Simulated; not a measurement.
## Two structures, one formula

The two ends of one reaction step of C$_{4}$H$_{11}$AlO, singlet (PBE0-D4/def2-TZVP).

A:

Al1  (0.579, 0.493, 0.989)
C2  (0.498, -0.452, -0.740)
C3  (-0.459, -1.643, -0.696)
C4  (0.092, 0.519, -1.853)
H5  (-0.897, 0.953, -1.670)
C6  (-0.986, 0.778, 2.112)
O7  (2.045, 1.149, 1.564)
H8  (1.504, -0.827, -0.973)
H9  (-0.150, -2.401, 0.029)
H10  (-0.528, -2.137, -1.673)
H11  (-1.474, -1.332, -0.425)
H12  (0.796, 1.349, -1.964)
H13  (0.035, 0.011, -2.824)
H14  (-1.331, -0.164, 2.552)
H15  (-0.775, 1.469, 2.931)
H16  (-1.827, 1.178, 1.537)
H17  (2.876, 1.058, 1.100)
(Å)

B:

Al1  (0.283, 1.432, 0.446)
C2  (0.415, -0.854, -0.936)
C3  (-0.750, -1.762, -0.773)
C4  (0.457, 0.211, -1.745)
H5  (-0.426, 2.545, -0.442)
C6  (-0.731, 0.488, 1.836)
O7  (1.986, 1.606, 0.620)
H8  (1.315, -1.108, -0.379)
H9  (-1.014, -1.881, 0.280)
H10  (-0.497, -2.757, -1.152)
H11  (-1.624, -1.399, -1.317)
H12  (1.369, 0.785, -1.870)
H13  (-0.400, 0.500, -2.344)
H14  (-0.238, -0.415, 2.210)
H15  (-0.864, 1.155, 2.695)
H16  (-1.735, 0.209, 1.500)
H17  (2.455, 1.244, 1.369)
(Å)

Basis: def2-TZVPP; cores frozen in the correlated methods. B3LYP uses VWN-RPA correlation.

(1) Which structure is lower at CCSD(T), and by how much? (An estimate is asked for; the value comes from the calculation.)

No T1 diagnostic of these runs exceeds 0.011.

Results:

(1) The calculation gives: A, by 17.82 kcal/mol (electronic energy, against the other). By their contacts, A is C₄H₁₁AlO ([CH3][CH]([CH3])[Al]([CH3])[OH]) and B is a complex of CH₅AlO ([CH3][AlH][OH]) + C₃H₆ (C=CC).

All methods give the same order:

```tsv
method	E(B) − E(A) (kcal/mol)
SPW92	20.72
PBE-D4	18.29
BLYP-D4	14.90
r2SCAN-D4	17.77
B97M-V	15.71
PBE0-D4	19.74
B3LYP-D4	16.48
r2SCAN0-D4	19.10
BHLYP-D4	17.51
CAM-B3LYP-D4	18.08
wB97X-V	19.25
wB97M-V	17.83
B2PLYP	18.21
PBE-QIDH	20.97
RPA on PBE	17.75
HF	15.50
MP2	19.84
CCSD	18.35
CCSD(T)	17.82
```

Labels in which every atom is bracketed show which atoms are joined, not bond orders.

For scale, one of the runs: CCSD(T)/def2-TZVPP, 351 basis functions, launched by `dft run in.yaml --threads 2 --pin off --events-out ev --progress --plain --max-ram 32768MiB --backend cuda --devices 0, --max-vram 18GiB`. Hardware: 2 CPU threads of an AMD EPYC 7R13 and a share of one NVIDIA H100, shared host. Wall time 25 s; peak host memory 0.85 GiB.
